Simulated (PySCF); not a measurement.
Planning a geometry optimisation on `[Cl][Au]<-[n]1ccc[nH]1` (Au(pzH)Cl).

Method: PBE0-D3(BJ)/def2-SVP geometry optimisation, gas phase, def2 core potentials past Kr (PySCF 2.14.0). Work: geometry optimisation from a GFN2-xTB start shaken at random, density fitting. A driver script takes a list of jobs; this job's settings line and coordinates (Å) are shown.

Input:
```
{"job": {"xc": "PBE0", "basis": "def2-SVP", "d3": "d3bj", "grid": 1, "maxiter": 30, "shake": 0.03, "kind": "geom"}, "charge": 0, "multiplicity": 1}
Au    -0.010120    -0.003430    -2.600170
N     -0.068770     0.041310    -0.560660
C     -0.841540     0.751210     0.269960
C     -0.343450     0.432080     1.598780
C      0.534000    -0.548870     1.461490
N      0.734990    -0.706120     0.172720
H     -1.476500     1.455480    -0.059830
H     -0.815570     0.843580     2.492140
H      1.087490    -1.048680     2.296980
H      1.389570    -1.355980    -0.235670
Cl    -0.092040     0.053920    -4.804840
```

Hardware: one thread, Arm Neoverse V1 (aarch64), no GPU, shared host with 64 logical CPUs at a one-minute load of 144. PySCF's memory limit was set to 2320 MB.

How large is the basis?

140 functions.

What wall time should be expected on this hardware?

About 88 s. The run took 8 energy-and-gradient evaluations and 65 SCF cycles, 11 s an evaluation on average.

How much memory does it need at the peak?

About 0.54 GiB. Peak memory is the resident size of the whole Python process, interpreter and libraries included.

At this speed, how long would 20000 such jobs take on 64 cores, one job a core?

20000/64 gives 313 rounds of 88 s, about 7.7 h of wall time and 490 core-hours, if the jobs don't slow each other.

Other jobs ran on the host; a repeat could differ by tens of per cent or more.

The run converged: final energy -821.50160 Eh after 7 steps; dipole 9.48 D.
